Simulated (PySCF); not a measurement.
Run record: excited-state job, `[O+]#[C-]->[Au][Br]` (Au(CO)Br).

Method: TDDFT CAM-B3LYP/def2-SVPD, vertical, gas phase, core orbitals frozen in the response, def2 core potentials past Kr (PySCF 2.14.0, density-fitted response routines). Geometry: PBE0-D3(BJ)/def2-SVP. A driver script takes a list of jobs; this job's settings line and coordinates (Å) are shown.

Input:
```
{"job": {"kind": "uv", "xc": "CAM-B3LYP", "basis": "def2-SVPD", "ip": true, "nstates": 10}, "charge": 0, "multiplicity": 1}
Au    -0.005737     0.001107    -0.645212
C      0.008783    -0.000483     1.266544
O      0.018076    -0.001970     2.397821
Br    -0.021123     0.001346    -3.019144
```

Output:
```
coarse grid: 26632 points
cycle   1  E = -2822.1086258662  dE = -1.179e+01  |g| = 1.779e+00  |ddm| = 1.267e+01
cycle   2  E = -2806.1280108639  dE =  1.598e+01  |g| = 6.376e+00  |ddm| = 2.899e+02
cycle   3  E = -2822.8264866852  dE = -1.670e+01  |g| = 6.176e-01  |ddm| = 2.912e+02
cycle   4  E = -2822.8659515255  dE = -3.946e-02  |g| = 6.222e-01  |ddm| = 1.521e+00
cycle   5  E = -2822.9311948564  dE = -6.524e-02  |g| = 7.476e-02  |ddm| = 5.699e-01
cycle   6  E = -2822.9320439879  dE = -8.491e-04  |g| = 4.768e-02  |ddm| = 1.352e-01
cycle   7  E = -2822.9324989085  dE = -4.549e-04  |g| = 5.783e-03  |ddm| = 5.636e-02
cycle   8  E = -2822.9325069819  dE = -8.073e-06  |g| = 1.764e-03  |ddm| = 1.193e-02
final grid: 51080 points
cycle   9  E = -2822.9325232312  dE = -8.410e-07  |g| = 1.257e-03  |ddm| = 5.588e-03
cycle  10  E = -2822.9325232289  dE =  2.318e-09  |g| = 1.326e-03  |ddm| = 3.351e-03
cycle  11  E = -2822.9325234718  dE = -2.429e-07  |g| = 3.883e-04  |ddm| = 1.403e-03
cycle  12  E = -2822.9325235012  dE = -2.933e-08  |g| = 5.512e-05  |ddm| = 4.451e-04
cycle  13  E = -2822.9325235030  dE = -1.858e-09  |g| = 4.517e-05  |ddm| = 3.439e-04
cycle  14  E = -2822.9325235035  dE = -4.711e-10  |g| = 7.529e-06  |ddm| = 6.691e-05
converged SCF energy = -2822.9325235035

Static polarisability (au): isotropic 68.915, principal 48.909 48.910 108.927

Singlet excitations
state   eV       nm        f      main configurations
  1   4.7190    262.7   0.00000   H->L 0.47, H-1->L+1 0.47
  2   4.7858    259.1   0.00000   H-1->L+1 0.37, H->L 0.37, H->L+1 0.11
  3   4.7858    259.1   0.00000   H->L+1 0.37, H-1->L 0.37, H-1->L+1 0.11
  4   5.3822    230.4   0.03460   H-2->L+1 0.83, H-3->L+1 0.14
  5   5.3822    230.4   0.03460   H-2->L 0.83, H-3->L 0.14
  6   5.5111    225.0   0.28309   H->L+1 0.47, H-1->L 0.47
  7   6.1625    201.2   0.00000   H-4->L 0.26, H-5->L+1 0.26, H-4->L+1 0.24
  8   6.1625    201.2   0.00000   H-4->L+1 0.26, H-5->L 0.26, H-4->L 0.24
  9   6.2323    198.9   0.03552   H-1->L+2 0.93
 10   6.2323    198.9   0.03552   H->L+2 0.93

Triplet excitations (Tamm-Dancoff, eV): 4.5182 4.6136 4.6136 4.7279
Vertical ionisation energy (delta-SCF) = 10.0208 eV
Vertical electron affinity (delta-SCF) = 0.6052 eV
```

The SCF starts on a coarse grid where the log names one; the energy can jump when the final grid takes over, and dE then counts from the start density on the new grid. H and L stand for HOMO and LUMO; the number after each pair is its weight.

**Question.** Give S1 in cm⁻¹ and kJ/mol.

**Answer.** 4.7190 eV × 8065.54 = 38061 cm⁻¹; × 96.485 = 455.3 kJ/mol.

**Question.** Give the mean polarisability as a volume in Å³, and the ratio of the largest to the smallest principal value.

**Answer.** 68.915 au × 0.148185 = 10.21 Å³; 108.927/48.909 = 2.23.

Main results: HOMO -9.02 eV, LUMO -1.46 eV; lowest singlet 4.72 eV; lowest triplet 4.52 eV (Tamm–Dancoff); mean polarisability 68.9 au.

Atoms past krypton carry effective core potentials; spin–orbit coupling is left out.

Time: 32 s of wall time. Hardware: x86-64 server, one thread, on a shared host.
Labels such as C1 count atoms from 1, the log's own numbers from 0.
